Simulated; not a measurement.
Q: All-electron atom: U I in [Rn] 5f3 6d1 7s2 (the NIST ground configuration). Calculated with a radial shooting solver on a logarithmic mesh with Libxc functionals: Dirac Kohn-Sham, PBEsol, spin-unpolarised, spherical densities, point nucleus; open shells fill j = l - 1/2 first.

Spin-orbit splittings of the eigenvalues, e(l+1/2) - e(l-1/2), with zeta = 2 splitting/(2l+1) and mean radii in bohr:

| shell | occ. | splitting (eV) | zeta (eV) | <r> j=l-1/2 | <r> j=l+1/2 |
|---|---|---|---|---|---|
| 2p | 6 | 3828 | 2552 | 0.04577 | 0.05600 |
| 3p | 6 | 882.0 | 588.0 | 0.1383 | 0.1567 |
| 3d | 10 | 178.9 | 71.55 | 0.1351 | 0.1405 |
| 4p | 6 | 230.0 | 153.3 | 0.3184 | 0.3550 |
| 4d | 10 | 42.28 | 16.91 | 0.3517 | 0.3627 |
| 4f | 14 | 11.01 | 3.147 | 0.3521 | 0.3575 |
| 5p | 6 | ? | ? | 0.6949 | 0.7743 |
| 5d | 10 | 8.063 | 3.225 | 0.8686 | 0.8969 |
| 5f | 3 | 0.8196 | 0.2342 | 1.491 | 1.550 |
| 6p | 6 | 8.857 | 5.905 | 1.653 | 1.898 |
| 6d | 1 | 0.4817 | 0.1927 | 3.183 | 3.411 |
| 7p | 0 | 0.5815 | 0.3877 | 5.384 | 6.358 |

Estimate the 5p splitting.

A: 54.48 eV (zeta = 36.32 eV).

Run time: the run behind this took 0.23 s on one thread of Arm Neoverse V2. The host was shared, so the time is rough.
